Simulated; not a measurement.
Trial structure: C2H9FSi2 (intended: SMILES C[Si@H]([SiH3])CF), force-field geometry of the drawing.

```xyz
14

C     -0.8181     1.5654    -0.4228
Si    -0.0524     0.1559     0.5317
Si     1.9577    -0.3067    -0.3218
C     -1.1409    -1.3548     0.4005
F     -2.3817    -1.0781     0.9412
H     -0.9268     1.2744    -1.4878
H     -0.1656     2.4593    -0.3480
H     -1.8163     1.7994     0.0008
H      0.0904     0.5385     1.9440
H      1.8079    -0.6882    -1.7338
H      2.5614    -1.4181     0.4278
H      2.8155     0.8831    -0.2210
H     -1.2563    -1.6356    -0.6665
H     -0.6748    -2.1945     0.9557
```
Charge 0, spin multiplicity 1.

Calculation: PBE0/def2-TZVP, restricted.

After 7 energy evaluations the energy has fallen by 3.84 kcal/mol and the intended bonds are there. The end point (C1): minimum.

Final geometry:
```xyz
14

C     -0.8753     1.6059    -0.4106
Si    -0.0684     0.1923     0.5169
Si     2.0493    -0.3408    -0.3467
C     -1.1644    -1.3583     0.4164
F     -2.4424    -1.0769     0.8978
H     -0.9602     1.3822    -1.4766
H     -0.2989     2.5270    -0.3011
H     -1.8795     1.7817    -0.0177
H      0.0846     0.5486     1.9566
H      1.9516    -0.7376    -1.7797
H      2.6673    -1.4683     0.4043
H      2.9558     0.8365    -0.2539
H     -1.2666    -1.7109    -0.6161
H     -0.7531    -2.1812     1.0103
```

Bonds are judged by distance (1.2 times the sum of covalent radii, 1.32 for bridging hydrogen, 1.5 where pieces are held stiffly; atoms across a flat four-ring of two O, N, S or halogen bridges, and doubly bridged s-block atoms, are not joined).
